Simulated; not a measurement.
Trial structure: TiCl3(OH), start shape: trigonal monopyramidal, O at the apex.

```xyz
6

Ti    -0.0033     0.0089    -0.7159
Cl    -1.0661    -1.8319    -0.7159
Cl    -1.0681     1.8530    -0.7159
Cl     2.1239     0.0089    -0.7159
O     -0.0033     0.0089     0.9521
H      0.0170    -0.0477     1.9116
```
Charge 0, spin multiplicity 3.

Level of theory: PBE0/def2-TZVP, unrestricted as run.

After 21 energy evaluations the energy has fallen by 214.6 kJ/mol and the intended bonds are there, in a shape that is four-coordinate with largest angles of 121° and 116°. The end point (C1): minimum.

Final distances Ti1–Cl2 2.333 Å, Ti1–Cl3 2.204 Å, Ti1–Cl4 2.205 Å, Ti1–O5 2.003 Å; angles at Ti1 66, 110, 115, 116, 116, 121°.

Another start of this set ends 32.21 kJ/mol lower at this level (four-coordinate with largest angles of 120° and 116°, with a short Cl···Cl contact of 2.59 Å; that end against this one: O–Ti 1.76 against 2.00 Å; Cl–Ti 2.22/2.38 against 2.20/2.21/2.33 Å; sorted bond angles differing by up to 50°; Cl–Ti–O–H torsions 36/180° against 34/76/176°, perhaps another electronic state; Cs). At the end point <S²> = 2.01. The multiplicity was held at 3; other spin states were not run. TiCl3(OH) is a d0 Ti(IV) compound with a closed-shell singlet ground state, so both end points belong to an excited, ligand-to-metal charge-transfer triplet and do not give the ground-state shape. Bonds are judged by distance (1.2 times the sum of covalent radii, 1.32 for bridging hydrogen, 1.5 where pieces are held stiffly; atoms across a flat four-ring of two O, N, S or halogen bridges, and doubly bridged s-block atoms, are not joined).
